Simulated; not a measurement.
The numbers below are computed, except where a source is named.
Correlation energies from several functionals, in hartree. Species: No [Rn] 5f14 7s2; Eu [Xe] 4f7 6s2. Level of theory: non-relativistic Kohn-Sham, exchange-only B88, spin-polarised, spherical densities, point nucleus (a radial shooting solver on a logarithmic mesh with Libxc functionals). Every spin shell is full or empty, so the densities are truly spherical. Functionals are evaluated on that one density, not self-consistently.

functional	No	Eu
PW92	-10.971	-6.1708
VWN5	-11.013	-6.1969
PZ	-10.984	-6.1640
Wigner	-5.5264	-3.2890
PBE	-6.6117	-3.5196
P86	-7.4025	-3.9829
AM05	-10.391	-5.7772
OP (B88)	-5.5635	-3.1532
TPSS	-6.6091	-3.5217
revTPSS	-6.6583	-3.5606
SCAN	-6.6869	-3.5667
r2SCAN	-6.6933	-3.5832
B95	-8.2679	-4.3408

Of two timed runs behind this, the shorter needed 0.18 s of wall time and the longer 0.23 s, on one thread (processor not recorded).
